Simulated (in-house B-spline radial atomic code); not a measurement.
# Ionising Es LXXXIII (Es82+) with different functionals

Computed with a B-spline radial code for spherical atoms: scalar-relativistic (spin-free X2C) Hamiltonian, Fermi nucleus of rms radius 5.85048 fm, spin-polarised at highest spin, spherical fractional occupations for the functionals. The ionisation energy is the difference of two self-consistent energies, [Ne] 3s2 3p5 → [Ne] 3s2 3p4, without Breit or QED terms; ε is the level of the shell that loses the electron (its least bound occupied spin orbital). There is no spin-orbit coupling in this Hamiltonian.

Hybrids are left out here: with spherical fractional occupations of an open shell their exact exchange keeps a self-interaction that integer-occupation calculations don't have.

```json
{"method": "BP86", "rung": "GGA", "ΔSCF (eV)": "?", "-ε(3p) (eV)": "?"}
{"method": "PBE", "rung": "GGA", "ΔSCF (eV)": "?", "-ε(3p) (eV)": "?"}
{"method": "SCAN", "rung": "meta-GGA", "ΔSCF (eV)": "12184.9", "-ε(3p) (eV)": "12100.4"}
{"method": "M06-L", "rung": "meta-GGA", "ΔSCF (eV)": "12182.3", "-ε(3p) (eV)": "12099.8"}
```

Q: What does PBE give?

A: ΔSCF 12182.7 eV, and -ε(3p) = 12095.6 eV.

Q: What does BP86 give?

A: ΔSCF 12184.6 eV, and -ε(3p) = 12097.2 eV.

Q: Among the functionals, which spreads more, the ΔSCF values or the orbital energies?

A: The orbital energies: ΔSCF values span about 2.6 eV and the orbital energies 4.9 eV.

Q: How do they compare with the NIST value?

A: NIST lists 11740 eV ± 170 (tabulated theory, ground level to ground level). Errors run from +442.3 to +444.9 eV. The correlated functionals all miss on the same side by more than they spread, so the cause is common to them (spin-orbit coupling, Breit-QED terms, multiplet and fine-structure energies, or a listed next ion that isn't the cheapest removal here) and closeness doesn't rank the functionals.

Time and hardware: 4 timed runs behind this took 0.1 to 1.2 s of wall time each, on one thread (processor not recorded).
